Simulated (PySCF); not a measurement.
Structure problem from calculated spectra and properties.

Elements present: C, H and Si. Monoisotopic mass: 100.0708 u.

- Rotational structure: rotational constants A, B, C: 3.086, 1.948, 1.923 GHz [PBE0-D3(BJ)/def2-SVP]
- UV, strongest line: among the 10 lowest singlet transitions: S2 at 7.15 eV (173 nm, f = 0.452) [TDDFT CAM-B3LYP/def2-SVPD]
- XPS: Si2p3/2 105.8, C1s 289.7, C1s 289.8 (×3), C1s 290.1, Si1s 1845.6 eV [ΔSCF SCAN, pcX-2 on the ionised atom, pcseg-1 elsewhere, spin-free X2C, 2p3/2 from a spin–orbit splitting computed afterwards within the 2p shell]
- 1H NMR: chemical shifts (computed TMS as zero) by class: 6.26 (1 H), 6.04 (1 H), 5.80 (1 H), 0.08 (9 H) ppm [GIAO B3LYP/pcSseg-1]
- 13C NMR: chemical shifts (computed TMS as zero) by class: 150.1 (1 C), 139.3 (1 C), -1.6 (3 C) ppm [GIAO B3LYP/pcSseg-1]
- NMR, other nuclei: isotropic shieldings of nuclei other than C and H, by class: 345 (1 Si) ppm [GIAO B3LYP/pcSseg-1]

The electronic properties come from PySCF, for the isolated species, density fitting. Levels stand in brackets. The structure is a single PBE0-D3(BJ)/def2-SVP conformer in the gas phase; no vibrational or solvent corrections. Each NMR value is the plain mean over a class of atoms that symmetry, rotation or inversion makes alike.

Question: Which formula fits the mass and the elements?

Answer: C5H12Si (calculated 100.0708). No other formula that holds each of these elements comes within 0.0003 u with a fitting electron parity and a possible valence count.

Question: What is the compound? Reason from the data.

Answer: 5 carbons fall into 3 classes; from least to most shielded: carbon bonded to C, Si and H (150.1 ppm), carbon bonded to C and 2 H (139.3 ppm), carbon bonded to Si and 3 H (-1.6 ppm, 3 C, up to 3.7 ppm apart in this geometry). Hydrogen classes from least to most shielded: 1 H on a carbon bonded to C, Si and H (6.26 ppm), 1 H on a carbon bonded to C and 2 H (6.04 ppm), 1 H on a carbon bonded to C and 2 H (5.80 ppm), 9 H on 3 like atoms (carbon bonded to Si and 3 H) (0.08 ppm). The other shieldings belong to: 345 ppm, silicon bonded to 4 C. The core levels belong to: Si2p3/2 105.8 eV, silicon bonded to 4 C; C1s 289.7 eV, carbon bonded to C, Si and H; C1s 289.8 eV, carbon bonded to Si and 3 H; C1s 290.1 eV, carbon bonded to C and 2 H; Si1s 1845.6 eV, silicon bonded to 4 C. One atom of each topological class was ionised and stands for its class. The hole state at 289.7 eV has ⟨S²⟩ = 0.82 against 0.75, so that value is less sure. By its constants the optimised geometry is a nearly prolate symmetric top. Structure: Si(vinyl)Me3 (`C[Si](C=C)(C)C`). Computed isomers that give other values at the same levels: `C=C[SiH2]CCC` (core binding energies: Si2p3/2 106.2, C1s 289.9, C1s 290.0, C1s 290.3, C1s 290.5, C1s 290.6, Si1s 1846.0 eV); `C=CCCC[SiH3]` (rotational constant A: 11.271 GHz; this holds for the one conformer computed); `CC(C)[C@H]1C[SiH2]1` (rotational constant A: 4.831 GHz; this holds for the one conformer computed). The assignments are read from this structure; whether some other isomer fits the data as well wasn't checked.

Cost: 7 timed runs behind this (inputs of 18 atoms) took 45 s to 6.2 min of wall time each (median 83 s), on one thread of various Intel Xeon processors (where recorded). Of these: B3LYP/pcSseg-1 NMR shielding, 45 s; PBE0-D3(BJ)/def2-SVP geometry optimisation (3 runs), 46 s to 6.2 min each; TDDFT CAM-B3LYP/def2-SVPD, 1.9 min. Each time covers all that its run computed. Some hosts were shared with other jobs.
